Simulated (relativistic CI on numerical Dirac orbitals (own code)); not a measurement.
# Electric-dipole transitions in Lv¹⁰⁴⁺

Calculated at this level of theory: Dirac-Coulomb-Breit CI, KLI orbitals optimised for each configuration, model QED (radiative potential, 1s self-energy scaled to tabulated hydrogen-like ionisation energies up to Z = 110 and extrapolated), unscaled Slater integrals (own radial code, finite nucleus).

Configurations in the expansion (outside the closed core [Ne]): 3s2, 3s 3p, 3p2, 3s 3d, 3d2, 3p 3d, 3p 4s, 3s 4s, 3d 4s, 3s 4p, 3s 4d, 3s 4f, 3s 5s, 3s 5p, 4s2, 3s 5d. Levels of other configurations are missing.

| λ vac (Å) | Lower | Upper | A (s⁻¹) | E lower (eV) | E upper (eV) |
| --- | --- | --- | --- | --- | --- |
| 1.0317 | 3s 3p 3P°_2 [5] | 3s 5d 3D_3 [66] | 4.52e+14 | 4022.2 | 16039.9 |
| 1.1676 | 3s2 1S_0 [1] | 3s 4p 3P°_1 [39] | 4.57e+14 | 0.0 | 10618.3 |
| 1.4543 | 3s 3p 3P°_2 [5] | 3s 4d 3D_3 [46] | 8.42e+14 | 4022.2 | 12547.6 |
| 1.4649 | 3s 3p 1P°_1 [6] | 3s 4d 1D_2 [47] | 7.53e+14 | 4087.3 | 12550.9 |
| 1.4992 | 3p2 1D_2 [7] | 3s 4f 3F°_3 [49] | 4.84e+14 | 4350.5 | 12620.3 |
| 1.5086 | 3s 3d 3D_1 [9] | 3s 4f 3F°_2 [48] | 1.57e+15 | 4397.8 | 12616.3 |
| 1.5147 | 3s 3d 3D_2 [10] | 3s 4f 3F°_3 [49] | 1.27e+15 | 4435.0 | 12620.3 |
| 1.6122 | 3s 3d 3D_3 [13] | 3s 4f 3F°_4 [50] | 1.74e+15 | 5046.1 | 12736.7 |
| 1.6167 | 3s 3d 1D_2 [14] | 3s 4f 1F°_3 [51] | 1.66e+15 | 5077.2 | 12746.2 |
| 1.9189 | 3p 3d 3F°_4 [25] | 3d 4s 3D_3 [60] | 3.88e+14 | 9096.8 | 15558.0 |
| 1.9204 | 3s 3p 3P°_2 [5] | 3s 4s 3S_1 [36] | 5.10e+14 | 4022.2 | 10478.3 |
| 1.9232 | 3p2 1D_2 [7] | 3p 4s 3P°_1 [41] | 3.45e+14 | 4350.5 | 10797.1 |
| 1.9233 | 3p2 3P_2 [17] | 3p 4s 1P°_1 [53] | 5.01e+14 | 8131.1 | 14577.6 |
| 1.9305 | 3p 3d 3F°_3 [20] | 3d 4s 3D_2 [55] | 4.13e+14 | 8482.5 | 14904.9 |
| 2.9915 | 3p 3d 3F°_2 [11] | 3d2 3F_2 [23] | 1.82e+14 | 4678.5 | 8823.1 |
| 2.9959 | 3s 3p 3P°_1 [3] | 3s 3d 3D_2 [10] | 3.76e+14 | 296.5 | 4435.0 |
| 3.0006 | 3s 3p 3P°_0 [2] | 3s 3d 3D_1 [9] | 1.43e+14 | 265.7 | 4397.8 |
| 3.0077 | 3p2 3P_1 [8] | 3p 3d 3P°_1 [21] | 1.76e+14 | 4362.7 | 8485.0 |
| 3.0119 | 3p2 1D_2 [7] | 3p 3d 3D°_2 [19] | 1.88e+14 | 4350.5 | 8467.0 |
| 3.0120 | 3p 3d 3P°_2 [15] | 3d2 3P_2 [30] | 1.40e+14 | 5369.3 | 9485.7 |
| 3.0138 | 3p2 3P_0 [4] | 3p 3d 3D°_1 [12] | 2.39e+14 | 639.4 | 4753.3 |
| 3.0144 | 3p 3d 3F°_3 [16] | 3d2 1G_4 [31] | 1.72e+14 | 5376.4 | 9489.4 |
| 3.0175 | 3s 3p 3P°_2 [5] | 3p2 3P_2 [17] | 2.30e+14 | 4022.2 | 8131.1 |
| 3.0237 | 3s 3d 3D_3 [13] | 3p 3d 3D°_3 [27] | 1.28e+14 | 5046.1 | 9146.5 |
| 3.0262 | 3s 3p 3P°_0 [2] | 3p2 3P_1 [8] | 1.31e+14 | 265.7 | 4362.7 |
| 3.0292 | 3s 3d 1D_2 [14] | 3p 3d 1P°_1 [28] | 2.34e+14 | 5077.2 | 9170.2 |
| 3.0310 | 3s 4s 3S_1 [36] | 3p 4s 3P°_2 [52] | 2.33e+14 | 10478.3 | 14568.9 |
| 3.0320 | 3p 3d 3F°_3 [16] | 3d2 3F_3 [29] | 9.93e+13 | 5376.4 | 9465.6 |
| 3.0334 | 3s2 1S_0 [1] | 3s 3p 1P°_1 [6] | 3.07e+14 | 0.0 | 4087.3 |
| 3.0335 | 3s 3d 3D_1 [9] | 3p 3d 3P°_1 [21] | 1.65e+14 | 4397.8 | 8485.0 |
| 3.0387 | 3s 3p 1P°_1 [6] | 3p2 1S_0 [18] | 4.53e+14 | 4087.3 | 8167.5 |
| 3.0465 | 3p 3d 3D°_1 [12] | 3d2 3F_2 [23] | 1.74e+14 | 4753.3 | 8823.1 |
| 3.0469 | 3s 3d 1D_2 [14] | 3p 3d 3D°_3 [27] | 9.57e+13 | 5077.2 | 9146.5 |
| 3.0469 | 3s 3d 3D_1 [9] | 3p 3d 3D°_2 [19] | 1.28e+14 | 4397.8 | 8467.0 |
| 3.0491 | 3s 3p 3P°_1 [3] | 3p2 3P_1 [8] | 8.75e+13 | 296.5 | 4362.7 |
| 3.0608 | 3s 3d 3D_3 [13] | 3p 3d 3F°_4 [25] | 2.21e+14 | 5046.1 | 9096.8 |
| 3.0632 | 3s 3d 3D_2 [10] | 3p 3d 3F°_3 [20] | 3.80e+14 | 4435.0 | 8482.5 |
| 3.0661 | 3s 3p 1P°_1 [6] | 3p2 3P_2 [17] | 2.26e+14 | 4087.3 | 8131.1 |
| 3.0690 | 3s 3d 1D_2 [14] | 3p 3d 1D°_2 [26] | 1.77e+14 | 5077.2 | 9117.1 |
| 7.5056 | 3s 4s 3S_1 [36] | 3s 4p 3P°_2 [42] | 5.30e+13 | 10478.3 | 12130.2 |
| 7.5107 | 3s 4p 3P°_1 [39] | 3s 4d 3D_2 [45] | 4.93e+13 | 10618.3 | 12269.1 |
| 12.109 | 3s 3p 3P°_2 [5] | 3s 3d 3D_3 [13] | 3.75e+12 | 4022.2 | 5046.1 |
| 12.210 | 3p2 3P_2 [17] | 3p 3d 3D°_3 [27] | 6.02e+12 | 8131.1 | 9146.5 |
| 15.167 | 3s 5p 3P°_1 [59] | 3s 5d 3D_2 [65] | 1.63e+13 | 15079.3 | 15896.8 |
| 15.173 | 3s 5s 3S_1 [56] | 3s 5p 3P°_2 [62] | 1.66e+13 | 15012.4 | 15829.5 |

Terms are leading LS components. Brackets give the number of a level in order of energy, since labels repeat. The list gives strong lines, with weight on those to low levels, without lines whose two gauges differ by over a factor of 2.5. Levels whose partners in the same complex of configurations lie outside the list can be far off, and so can their lines. Rates are taken at the computed energies, electric ones in the length gauge.

At this charge energies of transitions that change n are usually good to better than 1 %, and those within a shell (Δn = 0) to a few per cent.

Q: From the table, what is the radiative lifetime of 3p 3d 3D°_3?

A: The listed rates from this level add up to about 2.30e+14 s⁻¹, 100 % of its decay; with all channels τ = 4.34e-15 s.

LS names give the leading component of a level, which can be under half, so a name can repeat, a term be missing and a line seem to break the LS rules.

Cost: the run behind this needed 1.2 s (wall time) on one thread (processor not recorded).
